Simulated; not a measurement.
Candidate structures and what became of them. C2H11NSi2, drawn as CC[SiH2][SiH2]N. Multiplicity 1 throughout.

Start A:

```xyz
16

C     -0.7921     0.1875    -1.6268
C     -0.3426    -1.0990    -0.9461
Si     1.1952    -0.8183     0.0885
Si     0.7918     0.7057     1.6728
N     -0.9016     1.2684     1.5462
H     -0.1104     1.0242    -1.3651
H     -1.8160     0.4479    -1.2856
H     -0.8091     0.0562    -2.7299
H     -1.1542    -1.4790    -0.2905
H     -0.1168    -1.8652    -1.7171
H      2.2937    -0.3558    -0.7724
H      1.5809    -2.0824     0.7323
H      1.0109     0.1047     2.9966
H      1.7031     1.8454     1.4938
H     -1.5077     0.4216     1.6261
H     -1.0251     1.6380     0.5772
```
Charge 0, spin multiplicity 1.

Level of theory: PBE/def2-TZVP, restricted as run.

```tsv
	start	first stationary point	final structure	point group; torsions C1-C2-Si3-Si4, C2-Si3-Si4-N5, H6-C1-C2-Si3 (°)	ΔE (kcal/mol)
A	torsions set: C1-C2-Si3-Si4 = 60 deg, C2-Si3-Si4-N5 = 0 deg, H6-C1-C2-Si3 = 0 deg	minimum	same bonds	C1; 65, 61, 59	0.7
B	torsions set: C1-C2-Si3-Si4 = -120 deg, C2-Si3-Si4-N5 = 60 deg, H6-C1-C2-Si3 = 180 deg	minimum	same bonds	C1; -65, 63, -180	0.8
C	flat 2D drawing with 0.05 A of noise	minimum	same bonds	C1; 65, -62, -59	0.0
D	force-field geometry of the drawing	minimum	same bonds	C1; 63, 179, -61	0.5
E	torsions set: C1-C2-Si3-Si4 = -60 deg, C2-Si3-Si4-N5 = -120 deg, H6-C1-C2-Si3 = -120 deg	minimum	same bonds	C1; -65, -61, -59	0.7
F	torsions set: C1-C2-Si3-Si4 = -60 deg, C2-Si3-Si4-N5 = -120 deg, H6-C1-C2-Si3 = 120 deg	minimum	same bonds	C1; -65, -61, -180	0.7
```

ΔE is the electronic energy of the final structure above the lowest one found. Bonds are judged by distance (1.2 times the sum of covalent radii, 1.32 for bridging hydrogen, 1.5 where pieces are held stiffly; atoms across a flat four-ring of two O, N, S or halogen bridges, and doubly bridged s-block atoms, are not joined). An optimiser finds the nearest stationary point, so a lower structure may exist.
